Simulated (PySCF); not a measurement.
C₄H₁₂N, charge +1, singlet, geometry from GFN2-xTB; PySCF with MP2/STO-3G.

Starting point, a job that works:

Input for PySCF:
```python
from pyscf import gto, scf, mp

mol = gto.Mole()
mol.atom = '''
    C    -0.253427   -0.622842   -1.311803
    N     0.000000    0.000000    0.000000
    C     0.069351    1.464142   -0.156408
    C    -1.093571   -0.343916    0.926720
    C     1.277647   -0.497384    0.541491
    H    -1.194908   -0.264612   -1.724653
    H    -0.307283   -1.705567   -1.211971
    H     0.547009   -0.377351   -2.007645
    H     0.256317    1.938503    0.805458
    H    -0.868423    1.846340   -0.555988
    H     0.873494    1.733601   -0.838981
    H    -2.044701    0.017517    0.539579
    H    -1.157076   -1.423437    1.052261
    H    -0.919961    0.109679    1.901025
    H     1.241374   -1.578668    0.662609
    H     2.095667   -0.250453   -0.133066
    H     1.478490   -0.045551    1.511372
'''
mol.basis = 'sto-3g'
mol.charge = 1
mol.spin = 0
mol.verbose = 4
mol.build()

mf = scf.RHF(mol)
mf.kernel()

pt = mp.MP2(mf)
pt.kernel()
print('E(MP2) = %.10f' % pt.e_tot)
```

It converges to -210.48230 Eh.

Edit:
```diff
 mf = scf.RHF(mol)
+mf.max_cycles = 200
+mf.conv_tol = 1e-2
 mf.kernel()
```

Question: What does the program do after this edit?

Answer: mf.max_cycles is no attribute (max_cycle is), and conv_tol is loose. The run ends without an error and gives nearly the same energy, -5.7 µEh from the correct input's -210.48230 Eh.

Edit:
```diff
 mf = scf.RHF(mol)
-mf.kernel()
```

Question: What happens when this is run?

Answer: The SCF wasn't run ahead of the correlated step. The program accepts it and gives the same energy as the correct input, -210.48230 Eh, so here the slip does no harm.

Edit:
```diff
 mol.basis = 'sto-3g'
-mol.charge = 1
 mol.spin = 0
```

Question: What happens when this is run?

Answer: The charge was left out. The program stops before any SCF cycle: `RuntimeError: Electron number 43 and spin 0 are not consistent`.

Edit:
```diff
 '''
-mol.basis = 'sto-3g'
+mol.basis = 'stto-3g'
 mol.charge = 1
```

Question: What does the program do after this edit?

Answer: The basis name is misspelt as stto-3g. The program stops before any SCF cycle: `pyscf.lib.exceptions.BasisNotFoundError: stto-3g`.
